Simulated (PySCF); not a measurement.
`O=CO[C@@H]1[C@@H](O)[C@H]1F`, C4H5FO3

Molfile (atoms numbered from 1):
```
C4H5FO3
     RDKit          3D

 13 13  0  0  0  0  0  0  0  0999 V2000
    0.6492   -2.3830   -1.4804 O   0  0  0  0  0  0  0  0  0  0  0  0
    1.4639   -1.5514   -1.2204 C   0  0  0  0  0  0  0  0  0  0  0  0
    1.2747   -0.4442   -0.5106 O   0  0  0  0  0  0  0  0  0  0  0  0
   -0.0206   -0.2060   -0.0129 C   0  0  2  0  0  0  0  0  0  0  0  0
   -0.5249    1.2204    0.0237 C   0  0  1  0  0  0  0  0  0  0  0  0
   -1.8328    1.5264   -0.2683 O   0  0  0  0  0  0  0  0  0  0  0  0
   -0.1340    0.5239    1.2987 C   0  0  1  0  0  0  0  0  0  0  0  0
   -1.1423    0.1247    2.1250 F   0  0  0  0  0  0  0  0  0  0  0  0
    2.5190   -1.5788   -1.5351 H   0  0  0  0  0  0  0  0  0  0  0  0
   -0.7213   -1.0098   -0.2158 H   0  0  0  0  0  0  0  0  0  0  0  0
    0.1425    1.9895   -0.3436 H   0  0  0  0  0  0  0  0  0  0  0  0
   -2.4234    0.9780    0.2646 H   0  0  0  0  0  0  0  0  0  0  0  0
    0.7456    0.8109    1.8575 H   0  0  0  0  0  0  0  0  0  0  0  0
  1  2  2  0
  2  3  1  0
  3  4  1  0
  4  5  1  0
  5  6  1  0
  5  7  1  0
  7  8  1  0
  7  4  1  0
  2  9  1  0
  4 10  1  1
  5 11  1  6
  6 12  1  0
  7 13  1  1
M  END
```

Theory: TDDFT BHandHLYP/def2-SVPD circular dichroism and optical rotation, one conformer, gas phase in PySCF. Geometry: GFN2-xTB.

The molecule is flexible and this is one conformer; a measurement averages over conformers. States above about 9.2 eV (minus the energy of the highest occupied orbital) lie near or above the ionisation threshold and depend on the basis.

(1) Draw the ECD and absorption spectra from the lowest 16 states, each a Gaussian of half-width 0.3 eV at 1/e height.

## Answers

(1) 
```
E (eV)  λ (nm)  Δε (L mol⁻¹ cm⁻¹)  ε (L mol⁻¹ cm⁻¹)
  5.70     217              -0.01               5.1
  5.85     212              -0.05                21
  6.00     206              -0.11              52.6
  6.15     201              -0.17              79.8
  6.30     197              -0.16              73.7
  6.45     192              -0.11              44.6
  6.60     188              -0.18              38.8
  6.75     184              -0.62               108
  6.90     180              -1.56               275
  7.05     176              -2.38               508
  7.20     172              -2.12              1030
  7.35     169              -0.84              2770
  7.50     165              +0.31              6210
  7.65     162              -0.05              9040
  7.80     159              -2.53              8260
  7.95     156              -5.51              4940
  8.10     153              -6.46              2190
  8.25     150              -5.17              1010
  8.40     148              -2.97               984
  8.55     145              -0.08              1740
  8.70     142              +3.68              2720
  8.85     140              +7.02              3300
  9.00     138              +8.52              3260
  9.15     135             +10.92              2890
  9.30     133             +17.26              2810
  9.45     131             +23.67              3330
```
Δε uses R in velocity form, ε uses f in length form. Only the states computed contribute, so the short-wavelength end is incomplete.

The PySCF run behind this (13 atoms in its input) took 72 s of wall time on one thread of Arm Neoverse V1, with a peak memory of 0.87 GiB. The host was shared with other jobs, which can slow a run.
